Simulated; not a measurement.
Geometry (Å), basis def2-TZVP:
```xyz
2

Mg     0.02042    -0.07309    -0.80463
O     -0.02963     0.04367     0.83304
```

Output of a run of the program:

```
WARN dft: RAYON_NUM_THREADS=1 ignored (pool sized by the plan → 1); use --threads N
Functional definition: B3LYP
integrals: 0.01 GiB planned
439 factors; their error is unknown
mean field: 0.12 GiB planned
mean field evaluation 1: about -7474.5787 eV, gradient 8.7e1 eV
mean field evaluation 2: about -7263.5270 eV, gradient 1.8e2 eV
mean field evaluation 4: about -7489.6951 eV, gradient 1.7e1 eV
mean field evaluation 8: about -7490.3280 eV, gradient 1.3e-1 eV
mean field evaluation 16: about -7490.3464 eV, gradient 9.1e-4 eV
mean field -7490.34642287 eV, -275.2651539013 hartree, gradient 1.4e-5 eV, S^2 0.000000; 0 other end points of the search recorded, 0 dependent functions left out
the calculation of the forces begins
reference -7490.34659862 eV, -275.2651603599 hartree; 10, 10 occupied and 53, 53 virtual orbitals, 439 factors
relax step   1: F+E_penalty+E_count = -7490.38232356 eV  Δ(F+E_penalty+E_count) = +0.000e0 eV  max|allowed force component| = 2.956e0 eV/Å  Δτ_max = 0.0000 Å  (31 SCF iters, accepted)
these checks for a lower state are left out or cut short: starts, cluster_reference, orbital_swaps, neighbouring_geometries, increment
integrals: 0.01 GiB planned
439 factors; their error is unknown
mean field: 0.12 GiB planned
mean field -7490.43530748 eV, -275.2684203504 hartree, gradient 2.3e-5 eV, S^2 0.000000; 0 other end points of the search recorded, 0 dependent functions left out
the calculation of the forces begins
reference -7490.43548331 eV, -275.2684268122 hartree; 10, 10 occupied and 53, 53 virtual orbitals, 439 factors
relax step   2: F+E_penalty+E_count = -7490.47118695 eV  Δ(F+E_penalty+E_count) = -8.886e-2 eV  max|allowed force component| = 1.572e0 eV/Å  Δτ_max = 0.0198 Å  (27 SCF iters, accepted)
these checks for a lower state are left out or cut short: starts, cluster_reference, orbital_swaps, neighbouring_geometries, increment
integrals: 0.01 GiB planned
439 factors; their error is unknown
mean field: 0.12 GiB planned
mean field evaluation 32: about -7490.4773 eV, gradient 9.7e-6 eV
mean field -7490.47727147 eV, -275.2699624987 hartree, gradient 2.2e-5 eV, S^2 0.000000; 0 other end points of the search recorded, 0 dependent functions left out
the calculation of the forces begins
reference -7490.47744727 eV, -275.2699689592 hartree; 10, 10 occupied and 53, 53 virtual orbitals, 439 factors
relax step   3: F+E_penalty+E_count = -7490.51312162 eV  Δ(F+E_penalty+E_count) = -4.193e-2 eV  max|allowed force component| = 2.204e-1 eV/Å  Δτ_max = 0.0241 Å  (29 SCF iters, accepted)
these checks for a lower state are left out or cut short: starts, cluster_reference, orbital_swaps, neighbouring_geometries, increment
integrals: 0.01 GiB planned
439 factors; their error is unknown
mean field: 0.12 GiB planned
mean field -7490.47827634 eV, -275.2699994269 hartree, gradient 1.4e-5 eV, S^2 0.000000; 0 other end points of the search recorded, 0 dependent functions left out
the calculation of the forces begins
reference -7490.47845212 eV, -275.2700058869 hartree; 10, 10 occupied and 53, 53 virtual orbitals, 439 factors
relax step   4: F+E_penalty+E_count = -7490.51412083 eV  Δ(F+E_penalty+E_count) = -9.992e-4 eV  max|allowed force component| = 1.264e-2 eV/Å  Δτ_max = 0.0043 Å  (31 SCF iters, accepted)
these checks for a lower state are left out or cut short: starts, cluster_reference, orbital_swaps, neighbouring_geometries, increment
integrals: 0.01 GiB planned
439 factors; their error is unknown
mean field: 0.12 GiB planned
mean field -7490.47828007 eV, -275.2699995640 hartree, gradient 2.7e-5 eV, S^2 0.000000; 0 other end points of the search recorded, 0 dependent functions left out
the calculation of the forces begins
reference -7490.47845585 eV, -275.2700060239 hartree; 10, 10 occupied and 53, 53 virtual orbitals, 439 factors
relax step   5: F+E_penalty+E_count = -7490.51412423 eV  Δ(F+E_penalty+E_count) = -3.392e-6 eV  max|allowed force component| = 6.829e-4 eV/Å  Δτ_max = 0.0003 Å  (21 SCF iters, accepted)
integrals: 0.01 GiB planned
439 factors; their error is unknown
mean field: 0.12 GiB planned
mean field evaluation 64: about -7490.4783 eV, gradient 4.3e-4 eV
mean field -7490.47828007 eV, -275.2699995640 hartree, gradient 2.7e-5 eV, S^2 0.000000; 1 other end points of the search recorded, 0 dependent functions left out
the calculation of the forces begins
reference -7490.47845585 eV, -275.2700060239 hartree; 10, 10 occupied and 53, 53 virtual orbitals, 439 factors
Total energy: -7490.51430001 eV, -275.2713232725 hartree
Atom 0 at     0.021895    -0.076535    -0.852893 Å, force     0.000021    -0.000049    -0.000683 eV/Å
Atom 1 at    -0.031102     0.047116     0.881301 Å, force    -0.000021     0.000049     0.000683 eV/Å
Dipole moment:     0.046605    -0.108736    -1.525018 e Å
```

### Question
Write an input that produces this run.

### Answer
Several could match; the one computed here: 
Input:
```yaml
crystal:
  periodic: [false, false, false]
  atoms:
    - {symbol: Mg, position_ang: [0.02042044, -0.07309369, -0.80462951]}
    - {symbol: O, position_ang: [-0.02962730, 0.04367468, 0.83303799]}
basis:
  gaussian:
    orbitals: def2-TZVP
hamiltonian:
  xc: b3lyp
  dispersion: d3bj
relax: {f_tol: 0.002, max_steps: 150}
```
